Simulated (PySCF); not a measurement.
Some computed properties have been withheld. Give your best values.

Species: C₄H₃F₃N₂S.
Bonds: N1–C2, C2–N3 (aromatic), N3–C4 (aromatic), C4–C5, C5–F6, C5–F7, C5–F8, C4–C9 (aromatic), C9–S10 (aromatic), C2–S10 (aromatic). Hydrogens: H11, H12 on N1; H13 on C9.

Conformer (atom-mapped SMILES and torsion angles): `[NH2:1][c:2]1[n:3][c:4]([C:5]([F:6])([F:7])[F:8])[cH:9][s:10]1`: N3–C4–C5–F6 60°, H–N1–C2–N3 12°, H–N1–C2–N3 166°.

| property | level | value |
| --- | --- | --- |
| rotational constants A, B, C of the GFN2-xTB geometry | GFN2-xTB | ? |
| dipole moment | B3LYP/def2-SVPD | ? |
| HOMO energy | B3LYP/def2-SVPD | ? |
| LUMO energy | B3LYP/def2-SVPD | ? |
| lowest singlet excitation | TDDFT B3LYP/def2-SVPD | ? |
| lowest triplet excitation (Tamm–Dancoff) | TDA B3LYP/def2-SVPD | ? |
| static isotropic polarisability | B3LYP/def2-SVPD | ? |
| electronic spatial extent ⟨r²⟩ about the centre of nuclear charge | B3LYP/def2-SVPD | 1677 bohr² |

The electronic properties come from PySCF, for the isolated species, density fitting.

(1) What are the rotational constants A, B, C of the GFN2-xTB geometry?

(2) What is the HOMO energy?

(3) What is the static isotropic polarisability?

(4) What is the lowest triplet excitation (Tamm–Dancoff)?

(5) What is the lowest singlet excitation?

(6) Give the LUMO energy.

(7) The dipole moment?

Answers

(1) 2.383, 0.741, 0.627 GHz.

(2) -6.53 eV.

(3) 83.1 au.

(4) 3.49 eV.

(5) 4.68 eV (265 nm, f = 0.002).

(6) -1.08 eV.

(7) 4.89 D.

The polarisability is 12.31 Å³ as a volume (1 au = 0.148185 Å³), or 0.99 au for each of the 84 electrons. The rotational constants make it an asymmetric top with κ = (2B − A − C)/(A − C) = -0.87, nearer the prolate limit (−1). With B = h/(8π²I), that is 505.379 GHz u Å² over I, the principal moments of inertia are 212.1, 682.4 and 806.6 u Å² (most abundant isotopes); the inertial defect Ic − Ia − Ib is -87.9 u Å² (zero for a rigid planar frame, negative otherwise). The largest Löwdin shares of the HOMO are 0.22 on N1, 0.21 on C9, 0.15 on C4 and 0.12 on N3.

The TDDFT B3LYP/def2-SVPD run behind this (13 atoms in its input) took 55 s (wall time) on one thread (processor not recorded).
